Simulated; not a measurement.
`P[NH][ZnH]` + `OCS` → `OCSP` + `[NH2][ZnH]`  (ligand exchange at a P–N bond)

Program: an electronic-structure code. Geometries: PBE0-D4/def2-TZVP. ΔE: electronic, gas phase. CCSD(T)/CBS adds triple-zeta CCSD(T) − MP2 to the extrapolated MP2 energy (def2 sets, frozen cores). DFT in def2-TZVPP. HSE06 is defined as in plane-wave codes. Scalar relativity is left out up to krypton. One conformer a species, not always the lowest.

```
           level  ΔE (kJ/mol)  difference from CCSD(T)/CBS
       revPBE-D4        -43.8                        -11.0
          B97M-V        -37.9                         -5.1
        BHLYP-D4        -25.3                          7.5
         ωB97X-V        -28.7                          4.1
         r2SCANh        -37.2                         -4.4
           HSE06        -35.9                         -3.1
CCSD(T)/def2-SVP        -12.1                         20.7
  MP2/def2-TZVPP        -31.7                          1.1
 CCSD/def2-TZVPP        -23.4                          9.4
   MP2/CBS(def2)        -36.6                         -3.8
     CCSD(T)/CBS        -32.8                            0
```

(1) What do rigid-rotor, harmonic-oscillator terms from PBE0-D4/def2-TZVP frequencies (298.15 K, 1 bar) make of the CCSD(T)/CBS value? (An estimate is asked.)

Largest T1 diagnostic among the species: 0.016.

## Answers

(1) Computed: ΔZPE = +4.2 kJ/mol, ΔH = -28.6 kJ/mol, ΔS = -9 J/(mol·K), ΔG = -25.8 kJ/mol.

At CCSD(T), def2-SVP lies +20.8 kJ/mol from the extrapolated value and def2-TZVPP +4.9 kJ/mol. From r2SCAN to r2SCAN0 (25 % exact exchange), in def2-TZVPP and without D4, ΔE moves by +5.0 kJ/mol.

CCSD(T)/CBS has its own doubt, a few kJ/mol, so smaller differences from it don't rank the levels.

Wall times of runs on species here (5 to 9 atoms): revPBE-D4/def2-TZVPP single point (4 runs), 0.9 to 4.3 s each; PBE0-D4/def2-TZVPP single point (4 runs), 1.2 to 7 s each; CCSD(T)/def2-SVP single point (2 runs), 0.7 to 5.5 s each; wB97X-V/def2-TZVPP single point (4 runs), 3 to 16 s each; PBE0-D4/def2-TZVP relaxation (4 runs), 9 to 86 s each; PBE0-D4/def2-TZVP vibrational analysis (4 runs), 24 s to 4.5 min each. They ran on 2 threads of various Arm Neoverse and Intel Xeon processors (where recorded). Some hosts were shared with other jobs. The program was a development build.
